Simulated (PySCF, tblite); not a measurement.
Isomers of C3H10N2Si3. Calculated harmonic vibrations of the isolated species, GFN2-xTB (tblite), most abundant isotopes, no scaling. Against measured fundamentals such values can be off by several per cent, at times by over 20. Modes of hydrogen on silicon can be 10 to 20 % off. One conformer each.

Electronic energies: PBE0/pcSseg-1 single points on the GFN2-xTB geometries (PySCF, gas phase).

```csv
SMILES,"electronic energy, lowest = 0 (kcal/mol)"
C#C[SiH2]N([SiH3])[SiH2]N=C,26.3
CN[Si]1(C#N)[SiH2]C[SiH2]1,8.0
C=C[SiH2]N([SiH3])[SiH2]C#N,0.0
```

**Question.** How do GFN2-xTB zero-point energies change the relative energies?

**Answer.** 
```tsv
SMILES	ZPE (kcal/mol)	of it from modes above 1550 cm⁻¹	electronic (kcal/mol)	with ZPE, lowest = 0 (kcal/mol)	lowest mode (cm⁻¹)	rings
C=C[SiH2]N([SiH3])[SiH2]C#N	70.6	41.4	0.0	0.0	17	0
CN[Si]1(C#N)[SiH2]C[SiH2]1	75.9	42.0	8.0	13.3	45	1
C#C[SiH2]N([SiH3])[SiH2]N=C	69.5	41.2	26.3	25.2	13	0
```

The zero-point energies span 6.4 kcal/mol, from `C#C[SiH2]N([SiH3])[SiH2]N=C` to `CN[Si]1(C#N)[SiH2]C[SiH2]1`. The order is unchanged.

**Question.** And how do the electronic energies of GFN2-xTB itself compare?

**Answer.** `C=C[SiH2]N([SiH3])[SiH2]C#N` 0.0; `CN[Si]1(C#N)[SiH2]C[SiH2]1` 43.5; `C#C[SiH2]N([SiH3])[SiH2]N=C` 0.7 kcal/mol, lowest = 0. Against the energies above, taken from the same isomer `C=C[SiH2]N([SiH3])[SiH2]C#N`, the largest difference is 35.5 kcal/mol.

Wall times with 18 atoms in the input: PBE0/pcSseg-1 NMR shielding in PySCF (3 runs), 49 to 88 s each. They ran on one thread of Arm Neoverse N1 or Arm Neoverse V2. The times give a sense of scale. The hosts were shared with other jobs.
